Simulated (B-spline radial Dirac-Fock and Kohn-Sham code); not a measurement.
Z = 116 (livermorium), transition energy 200 keV. Level of theory: a Dirac-Hartree-Slater potential of the neutral atom with a Latter tail (no hole, which puts coefficients of high multipoles low close above an edge), finite nucleus with surface currents; an atomic code on a B-spline grid. The K shell is not open to conversion at this energy. Subshells that would emit electrons below 1 keV are left out.

Question: A pure transition shows α(L) = 42.1, L1/L2 = 0.105 and L1/L3 = 0.577. What is its multipolarity?
A. M3
B. E1
C. M2
D. M1
E. E4
F. M4
G. E2
H. E3

Answer: H. For comparison, α(L), L1/L2, L1/L3 are E1 0.0347, 1.07, 2.52; E2 4.07, 0.143, 0.529; E4 278, 0.0882, 0.531; M1 6.51, 4.19, 709; M2 31.3, 5.77, 7.00; M3 187, 4.90, 1.07; M4 1220, 4.15, 0.405.

Values without a named source are computed, but for edge energies of neutral atoms, which are taken from tables.
